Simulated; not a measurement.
Geometry (Å), basis aug-cc-pVTZ:
```xyz
3

F     -1.12968    -0.21998     0.01408
C     -0.02345     0.49606     0.02044
F      1.14532    -0.11072    -0.02771
```

Output of a run of the program:

```
Functional definition: HF
integrals: 0.45 GiB planned
869 factors; integrals over basis functions are off by at most 6.8e-4 eV
mean field: 0.36 GiB planned
mean field evaluation 1: about -6438.7918 eV, gradient 1.9e1 eV
mean field evaluation 2: about -6438.7934 eV, gradient 1.9e1 eV
mean field evaluation 4: about -6440.9195 eV, gradient 3.9e0 eV
mean field evaluation 8: about -6441.1199 eV, gradient 2.8e-1 eV
mean field evaluation 16: about -6441.0696 eV, gradient 1.6e0 eV
mean field -6441.12119502 eV, -236.7068379681 hartree, gradient 1.9e-6 eV, S^2 2.007572; 0 other end points of the search recorded, 0 dependent functions left out
3 core orbitals not correlated
reference -6441.12119502 eV, -236.7068379681 hartree; 10, 8 occupied and 125, 127 virtual orbitals, 869 factors
second order -16.71038682 eV of doubles, -0.00000000 eV of singles
coupled cluster: 1.28 GiB planned
cycle   1  -16.42407001 eV  change    2.9e-1 eV  update   8.9e-2
cycle   2  -16.79468671 eV  change   -3.7e-1 eV  update   2.7e-2
cycle   3  -16.89636206 eV  change   -1.0e-1 eV  update   1.7e-2
cycle   4  -16.88064136 eV  change    1.6e-2 eV  update   5.5e-3
cycle   5  -16.88058100 eV  change    6.0e-5 eV  update   2.7e-3
cycle   6  -16.88281944 eV  change   -2.2e-3 eV  update   7.8e-4
cycle   7  -16.88277934 eV  change    4.0e-5 eV  update   3.8e-4
cycle   8  -16.88275872 eV  change    2.1e-5 eV  update   1.3e-4
cycle   9  -16.88278105 eV  change   -2.2e-5 eV  update   4.9e-5
cycle  10  -16.88275066 eV  change    3.0e-5 eV  update   1.6e-5
cycle  11  -16.88276804 eV  change   -1.7e-5 eV  update   6.7e-6
perturbative correction -0.57828840 eV, -0.0212517068 hartree
Total energy: -6458.58225146 eV, -237.3485199568 hartree
```

Question: Write an input that produces this run.

Answer: Several could match; the one computed here: 
Input:
```yaml
crystal:
  periodic: [false, false, false]
  atoms:
    - {symbol: F, position_ang: [-1.12968485, -0.21998396, 0.01408414]}
    - {symbol: C, position_ang: [-0.02344835, 0.49606341, 0.02044072]}
    - {symbol: F, position_ang: [1.14531708, -0.11072499, -0.02771129]}
basis:
  gaussian:
    orbitals: aug-cc-pVTZ
magnetization: {spin_polarized: true, initial_magnetization: 2}
correlation: {method: ccsd_t, electrons: outside_noble_gas}
```

This is an excited triplet: at this geometry the singlet lies 2.05 eV lower at RI-MP2/CBS(aug-cc-pVTZ,aug-cc-pVQZ)+[CCSD(T)-MP2]/aug-cc-pVTZ.
